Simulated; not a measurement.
Results of a calculation; reference values are marked as such.
Species: Og I. Configuration: [Rn] 5f14 6d10 7s2 7p5.75 7d0.25 (fractional occupations, a model configuration).

Level of theory: Dirac Kohn-Sham, PBE, spin-unpolarised, spherical densities, finite nucleus; open shells fill j = l - 1/2 first; Fermi nuclear charge, rms radius 6.14 fm (estimated from 0.836 A^(1/3) + 0.57 fm) (a radial shooting solver on a logarithmic mesh with Libxc functionals).

Energy parts (hartree):
| part | energy |
|---|---|
| total | -54842.3077 |
| kinetic | 83817.7205 |
| electron-nucleus | -156964.2819 |
| Hartree | 19089.7427 |
| exchange-correlation | -785.4890 |

Orbitals (lengths in bohr, moments of r in powers of bohr):
orbital,occ.,eigenvalue (hartree),<r>
1s1/2,2,-8141.981,0.008827
2s1/2,2,-1700.520,0.03613
2p1/2,2,-1668.083,0.02738
2p3/2,4,-1125.125,0.04195
3s1/2,2,-461.8301,0.09677
3p1/2,2,-443.7133,0.08867
3p3/2,4,-311.1905,0.1147
3d3/2,4,-280.5922,0.09740
3d5/2,6,-259.6571,0.1042
4s1/2,2,-135.9695,0.2079
4p1/2,2,-126.5677,0.2025
4p3/2,4,-88.13175,0.2492
4d3/2,4,-73.05547,0.2400
4d5/2,6,-67.25550,0.2518
4f5/2,6,-47.56336,0.2306
4f7/2,8,-45.82771,0.2361
5s1/2,2,-37.59250,0.4077
5p1/2,2,-33.18708,0.4112
5p3/2,4,-21.75027,0.4998
5d3/2,4,-15.21745,0.5221
5d5/2,6,-13.66992,0.5467
5f5/2,6,-5.82808,0.6061
5f7/2,8,-5.46828,0.6202
6s1/2,2,-8.07095,0.8061
6p1/2,2,-6.33715,0.8451
6p3/2,4,-3.60341,1.056
6d3/2,4,-1.49360,1.262
6d5/2,6,-1.23817,1.343
7s1/2,2,-1.04489,1.805
7p1/2,2,-0.58924,2.081
7p3/2,3.75,-0.24717,2.922
7d3/2,0.25,-0.01004,18.81

The highest occupied level is 7d3/2 at -0.273 eV. The density falls to 0.001 e/bohr^3 at r = 4.77 bohr. Summed over all electrons, <r^2> = 196.3 bohr^2, which gives a Langevin (diamagnetic) susceptibility term of -155 x 10^-6 cm^3/mol. The electron density at the nucleus is 6.103e+07 e/bohr^3.

Empty levels of this run are not shown, since the potential may be unsettled where no density lies.

Run time: the calculation behind this took 0.57 s on one thread (processor not recorded).
